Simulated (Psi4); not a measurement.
CF3, charge +1, singlet, at a GFN2-xTB geometry (a state made from the parent by changing its charge); M06-2X/STO-3G run with Psi4.

Psi4 was given this input:
```
memory 2 GB

molecule {
1 1
  F    -0.60879721    1.07665952    0.03086995
  C    -0.00000000    0.00000000    0.00000000
  F    -0.62832655   -1.06492312   -0.04390022
  F     1.23712376   -0.01173641    0.01303027
}

set basis sto-3g
set dft_spherical_points 194

energy('m06-2x')
print_variables()
```

What the program printed (banner, timings and long lists left out):

```
   => Loading Basis Set <=

    Name: STO-3G
    Role: ORBITAL
    Keyword: BASIS

         ---------------------------------------------------------
                                   SCF
               by Justin Turney, Rob Parrish, Andy Simmonett
                          and Daniel G. A. Smith
                              RKS Reference
         ---------------------------------------------------------

  ==> Geometry <==

    Molecular point group: c2v
    Full point group: C2v

    Geometry (in Angstrom), charge = 1, multiplicity = 1:

       Center              X                  Y                   Z               Mass
    ------------   -----------------  -----------------  -----------------  -----------------
         F           -0.000000000000     0.000000000000     1.237248044918    18.998403162730
         C           -0.000000000000     0.000000000000     0.000000002396    12.000000000000
         F           -1.071488239074    -0.000000000000    -0.618624023216    18.998403162730
         F            1.071488239074     0.000000000000    -0.618624023216    18.998403162730

  Running in c2v symmetry.

  Rotational constants: A =      0.38643  B =      0.38643  C =      0.19322 [cm^-1]
  Rotational constants: A =  11584.97999  B =  11584.97997  C =   5792.48999 [MHz]
  Nuclear repulsion =  129.293568635037275

  Charge       = 1
  Multiplicity = 1
  Electrons    = 32
  Nalpha       = 16
  Nbeta        = 16

  ==> Algorithm <==

  SCF Algorithm Type is DF.
  DIIS enabled.
  MOM disabled.
  Fractional occupation disabled.
  Guess Type is SAD.
  Energy threshold   = 1.00e-06
  Density threshold  = 1.00e-06
  Integral threshold = 1.00e-12

  ==> Primary Basis <==

  Basis Set: STO-3G
    Blend: STO-3G
    Number of shells: 12
    Number of basis functions: 20
    Number of Cartesian functions: 20
    Spherical Harmonics?: true
    Max angular momentum: 1

  ==> DFT Potential <==

   => LibXC <=

    Version 7.1.2
    S. Lehtola, C. Steigemann, M. J. T. Oliveira, and M. A. L. Marques,  SoftwareX 7, 1–5 (2018) (10.1016/j.softx.2017.11.002)

   => Composite Functional: M06-2X <=

    Hybrid M06-2X Meta-GGA XC Functional  (10.1007/s00214-007-0310-x)
    Y. Zhao and D. G. Truhlar,  Theor. Chem. Acc., 120, 215, 2008

    Deriv               =              1
    GGA                 =           TRUE
    Meta                =           TRUE

    Exchange Hybrid     =           TRUE
    MP2 Hybrid          =          FALSE

   => Exchange Functionals <=

    1.0000   XC_HYB_MGGA_X_M06_2X

   => Exact (HF) Exchange <=

    0.5400               HF

   => Correlation Functionals <=

    1.0000   XC_MGGA_C_M06_2X

   => LibXC Density Thresholds  <==

    XC_MGGA_C_M06_2X:  1.00E-12
    XC_HYB_MGGA_X_M06_2X:  1.00E-15

   => Molecular Quadrature <=

    Radial Scheme          =       TREUTLER
    Pruning Scheme         =           NONE
    Nuclear Scheme         =       TREUTLER

    Blocking Scheme        =         OCTREE
    BS radius alpha        =              1
    Pruning alpha          =              1
    Radial Points          =             75
    Spherical Points       =            194
    Total Points           =          54657
    Total Blocks           =            475
    Max Points             =            255
    Max Functions          =             19
    Weights Tolerance      =       1.00E-15

   => Loading Basis Set <=

    Name: (STO-3G AUX)
    Role: JKFIT
    Keyword: DF_BASIS_SCF

  ==> Integral Setup <==

  SCF_SUBTYPE=INCORE selected. In-core MEM_DF algorithm will be used.
  Using in-core AOs.

  ==> MemDFJK: Density-Fitted J/K Matrices <==

    J tasked:                   Yes
    K tasked:                   Yes
    wK tasked:                   No
    Algorithm:                 Core
    Schwarz Cutoff:           1E-12
    Mask sparsity (%):       1.5000
    Fitting Condition:        1E-10

   => Auxiliary Basis Set <=

  Basis Set: (STO-3G AUX)
    Blend: DEF2-UNIVERSAL-JKFIT
    Number of shells: 100
    Number of basis functions: 306
    Number of Cartesian functions: 368
    Spherical Harmonics?: true
    Max angular momentum: 4

  Minimum eigenvalue in the overlap matrix is 3.0486945829E-01.
  Reciprocal condition number of the overlap matrix is 1.6872861635E-01.
    Using symmetric orthogonalization.

  ==> Pre-Iterations <==

  SCF Guess: Superposition of Atomic Densities via on-the-fly atomic UHF (no occupation information).

   -------------------------
    Irrep   Nso     Nmo
   -------------------------
     A1        10      10
     A2         1       1
     B1         6       6
     B2         3       3
   -------------------------
    Total      20      20
   -------------------------

  ==> Iterations <==

                           Total Energy        Delta E     RMS |[F,P]|

   @DF-RKS iter SAD:  -332.12328514427293   -3.32123e+02   0.00000e+00
   @DF-RKS iter   1:  -332.36606053527208   -2.42775e-01   3.94839e-02 DIIS/ADIIS
   @DF-RKS iter   2:  -332.43647543130550   -7.04149e-02   3.19462e-02 DIIS/ADIIS
   @DF-RKS iter   3:  -332.51631480520950   -7.98394e-02   2.54291e-03 DIIS/ADIIS
   @DF-RKS iter   4:  -332.51687298939953   -5.58184e-04   8.76415e-05 DIIS
   @DF-RKS iter   5:  -332.51687439971084   -1.41031e-06   3.34481e-05 DIIS
   @DF-RKS iter   6:  -332.51687448724959   -8.75388e-08   1.80403e-05 DIIS
   @DF-RKS iter   7:  -332.51687451855128   -3.13017e-08   4.53395e-07 DIIS
  Energy and wave function converged.

  ==> Post-Iterations <==

   Electrons on quadrature grid:
      Ntotal   =   31.9998668254 ; deviation = -1.332e-04

    Orbital Energies [Eh]
    ---------------------

    Doubly Occupied:

[...]
       5B1    -0.777636

    Virtual:

[...]
       6B1     0.155246

    Final Occupation by Irrep:
             A1    A2    B1    B2
    DOCC [     8,    1,    5,    2 ]
    NA   [     8,    1,    5,    2 ]
    NB   [     8,    1,    5,    2 ]

  @DF-RKS Final Energy:  -332.51687451855128

   => Energetics <=

    Nuclear Repulsion Energy =            129.2935686350372748
    One-Electron Energy =                -707.2133215569562026
    Two-Electron Energy =                 262.8327361388616055
    DFT Exchange-Correlation Energy =     -17.4298577354940072
    Empirical Dispersion Energy =           0.0000000000000000
    VV10 Nonlocal Energy =                  0.0000000000000000
    Total Energy =                       -332.5168745185512762

Computation Completed

Properties will be evaluated at   0.000000,   0.000000,   0.000000 [a0]

Properties computed using the SCF density matrix

 Multipole Moments:

 ------------------------------------------------------------------------------------
     Multipole            Electronic (a.u.)      Nuclear  (a.u.)        Total (a.u.)
 ------------------------------------------------------------------------------------

 L = 1.  Multiply by 2.5417464519 to convert [e a0] to [Debye]
 Dipole X            :          0.0000000            0.0000000            0.0000000
 Dipole Y            :          0.0000000            0.0000000            0.0000000
 Dipole Z            :          0.0002006            0.0000000            0.0002006
 Magnitude           :                                                    0.0002006

 ------------------------------------------------------------------------------------

  Variable Map:
  ----------------------------------------------------------------------------
[...]
  Array Variable Map:
  ----------------------------------------------------------------------------
[...]
[...]
```
